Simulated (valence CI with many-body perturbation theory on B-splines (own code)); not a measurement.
# Bk XCIII: input, log and results

Computed by relativistic CI+MBPT: three valence electrons over a frozen Dirac-Fock core [He], radial functions for each j: 6 s, 6 p, 5 d, 3 f, 1 g, with the one-electron correlation potential Σ1 (screened to all orders), the two-electron term Σ2, the three-electron term Σ3, Breit, model QED; selected single and double excitations, second order for the rest, scaled by the run's own slope (own B-spline code, finite nucleus).

Command, and the settings that its task file holds:

```sh
python run_cv.py task.json out
```

```
atom Bk  Z=97  mass_number=247  rms_radius_fm=5.8153
core [He]
valence 2s2 2p1
avg = 1
basis = S
breit = 1
cap = 10000
capref = 1200
cscale = 1
de = -150.417
dress = 0
eps = 2e-08
extrap = 1
h = 0.27
hh = 1
l2 = 3
lcore = 6
maxit = 60
n2 = 5
natural = 1
nlev = 20
nno = [3, 3, 3, 2, 1]
nroot = 26
nsp = [3, 3, 2, 1, 0]
pt2 = 1
qed = 1
rpa = 1
s1 = 1
s2 = 1
s3 = 1
screen = 1
tol = 2e-05
whole = 1
```

It took 3.5 s on 1 thread of Intel(R) Xeon(R) 6975P-C (Granite Rapids) (shared host).

Log. The first blocks belong to the next ion, which gives the ionisation energy. Fields: 2J, parity (1 odd), roots, reference size, generating configurations, candidates as configurations/state functions, variational space P, stored matrix elements, Davidson steps; e2 is the range of second-order energies in hartree. The first line gives the box (bohr), its intervals, the orbitals and the steps of their self-consistent field. Window is the range of levels sought, series limit the energy at which the first omitted orbital would enter, core excitation an estimate of the first excitation out of the core, left out the lowest levels not solved, and shifts from estimates the range by which levels moved from their first estimate, all in cm⁻¹.

```
rmax 0.6 intervals 51 orbitals 36 references ['2s2 2p', '2s 2p2', '2p3'] scf 2 t 0.2
2J=0 par=0 roots 2 ref 15 generators 2 cand 92/92 P 107/107 nnz 0 it 0
   second order: generators 3 cand 0/0 e2 -0.00000 -0.00000
2J=0 par=1 roots 2 ref 11 generators 2 cand 73/73 P 84/84 nnz 0 it 0
   second order: generators 3 cand 0/0 e2 -0.00000 -0.00000
2J=2 par=1 roots 2 ref 28 generators 2 cand 188/188 P 214/214 nnz 0 it 0
2J=2 par=1 roots 2 ref 28 generators 2 cand 2/2 P 216/216 nnz 0 it 0
   second order: generators 2 cand 0/0 e2 -0.00000 -0.00000
reference levels 291, estimated 143, window 170290407 1/cm; series limit 249525562, core excitation 878763808
2J=1 par=1 roots 7 ref 32 generators 6 cand 86/111 P 1665/2443 nnz 0 it 4
2J=1 par=1 roots 7 ref 32 generators 7 cand 68/83 P 1679/2468 nnz 0 it 4
   second order: generators 11 cand 127/160 e2 -0.00000 -0.00000
2J=1 par=0 roots 8 ref 34 generators 7 cand 100/119 P 1701/2520 nnz 8.1e+05 it 3
2J=1 par=0 roots 8 ref 34 generators 9 cand 85/98 P 1716/2544 nnz 8.2e+05 it 4
   second order: generators 11 cand 70/74 e2 -0.00000 -0.00000
2J=3 par=1 roots 6 ref 47 generators 7 cand 441/817 P 1491/2962 nnz 1.2e+06 it 5
2J=3 par=1 roots 6 ref 47 generators 9 cand 396/822 P 1518/3018 nnz 1.2e+06 it 3
   second order: generators 11 cand 495/1053 e2 -0.00000 -0.00000
2J=3 par=0 roots 5 ref 45 generators 6 cand 565/1104 P 1453/2929 nnz 1.2e+06 it 4
2J=3 par=0 roots 5 ref 45 generators 7 cand 376/718 P 1478/2973 nnz 1.2e+06 it 3
   second order: generators 8 cand 351/674 e2 -0.00000 -0.00000
2J=5 par=0 roots 3 ref 39 generators 4 cand 535/1311 P 1392/3032 nnz 1.3e+06 it 4
2J=5 par=0 roots 3 ref 39 generators 5 cand 334/818 P 1427/3127 nnz 1.4e+06 it 3
   second order: generators 6 cand 458/996 e2 -0.00000 -0.00000
2J=5 par=1 roots 2 ref 36 generators 3 cand 516/1253 P 1342/2955 nnz 1.3e+06 it 4
2J=5 par=1 roots 2 ref 36 generators 4 cand 344/832 P 1368/3024 nnz 1.3e+06 it 3
   second order: generators 4 cand 318/763 e2 -0.00000 -0.00000
2J=7 par=1 roots 1 ref 21 generators 1 cand 203/440 P 1176/2645 nnz 1.1e+06 it 3
2J=7 par=1 roots 1 ref 21 generators 2 cand 192/432 P 1209/2713 nnz 1.1e+06 it 3
   second order: generators 2 cand 159/364 e2 -0.00000 -0.00000
left out: unestimated 259473429, estimated 183142209, shifts from estimates 0 to 5
operators 0.1
```

The Davidson iterations converged.

No measured spectrum was set against this ion. As an estimate, large intervals hold to a few tenths of a per cent, small ones and those within an open d or f shell to about a per cent.

* Valence energy: -4063.322 hartree
* Ionisation energy: 36144 eV (NIST: 36200 ± 400 eV (theoretical))
* Reference configurations for the orbitals: 2s2 2p, 2s 2p2, 2p3
* Radial orbitals: 36
* Box radius: 0.6276 bohr
* Largest variational space: 3127
* Lowest levels: (2s^2 2p1/2) J=1/2 0.00, (2s 2p1/2^2) J=1/2 32.87, (2s^2 2p3/2) J=3/2 390.95, (2s 2p1/2 2p3/2) J=3/2 [a] 414.18, (2s 2p1/2 2p3/2) J=5/2 417.29, (2s 2p1/2 2p3/2) J=3/2 [b] 425.76, (2s 2p1/2 2p3/2) J=1/2 425.88, (2p1/2^2 2p3/2) J=3/2 459.17, (2s 2p3/2^2) J=5/2 806.59, (2s 2p3/2^2) J=1/2 818.52, (2s 2p3/2^2) J=3/2 818.58, (2p1/2 2p3/2^2) J=3/2 844.43, (2p1/2 2p3/2^2) J=5/2 845.81, (2p1/2 2p3/2^2) J=1/2 852.45 Ry

Levels are named by their leading jj configuration (3d3/2^4 stands for four electrons in 3d with j = 3/2), which in mixed levels can hold well under half, so a name can repeat and another be missing. Letters in brackets count levels of one name in rising energy.
